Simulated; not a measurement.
Cu(CO)(CN) (CuC₂NO). The state is a singlet with charge 0. Geometry PBE0-D4/def2-SVP.

```xyz
5

Cu   -0.007   -0.003   -0.023
C    -0.729    0.819   -1.503
O    -1.173    1.335   -2.402
C     0.726   -0.822    1.493
N     1.183   -1.330    2.435
```

(1) Estimate the orbital energies around the gap (eV) with LDA (SPW92)/def2-TZVP, PBE-D4/def2-TZVP, BLYP-D4/def2-TZVP, r2SCAN-D4/def2-TZVPD, PBE0-D4/def2-SVP.

Results:

(1) 
| orbital | LDA (SPW92)/def2-TZVP | PBE-D4/def2-TZVP | BLYP-D4/def2-TZVP | r2SCAN-D4/def2-TZVPD | PBE0-D4/def2-SVP |
| --- | --- | --- | --- | --- | --- |
| HOMO−9 | -13.56 | -13.31 | -13.22 | -13.83 | -15.22 |
| HOMO−8 | -10.87 | -10.75 | -10.60 | -11.31 | -11.93 |
| HOMO−7 | -9.07 | -8.73 | -8.62 | -8.93 | -10.29 |
| HOMO−6 | -9.07 | -8.73 | -8.62 | -8.93 | -10.29 |
| HOMO−5 | -8.30 | -8.00 | -7.92 | -8.34 | -9.85 |
| HOMO−4 | -8.30 | -7.98 | -7.91 | -8.20 | -9.85 |
| HOMO−3 | -8.24 | -7.98 | -7.91 | -8.20 | -9.40 |
| HOMO−2 | -7.69 | -7.40 | -7.24 | -7.63 | -8.33 |
| HOMO−1 | -7.69 | -7.40 | -7.24 | -7.63 | -8.33 |
| HOMO | -7.42 | -7.17 | -7.11 | -7.40 | -8.31 |
| LUMO | -4.31 | -4.00 | -3.90 | -3.90 | -2.93 |
| LUMO+1 | -4.31 | -4.00 | -3.90 | -3.90 | -2.93 |
| LUMO+2 | -0.66 | -0.38 | -0.38 | -0.45 | 0.43 |
| LUMO+3 | -0.66 | -0.35 | -0.26 | -0.45 | 1.30 |
| LUMO+4 | -0.45 | -0.34 | -0.26 | -0.05 | 1.30 |
| LUMO+5 | 0.50 | 0.64 | 0.60 | 0.45 | 2.30 |

Timing: 5 timed runs behind this (inputs of 5 atoms) took 0.65 to 2.4 s of wall time each (median 1.1 s), on 4 threads of AMD EPYC 7B13. For example: PBE0-D4/def2-SVP single point, 0.85 s; PBE-D4/def2-TZVP single point, 1.1 s; BLYP-D4/def2-TZVP single point, 1.2 s; r2SCAN-D4/def2-TZVPD single point, 2.4 s. Each time covers all that its run computed. The hosts were shared, so the times are rough. The program was a development build.
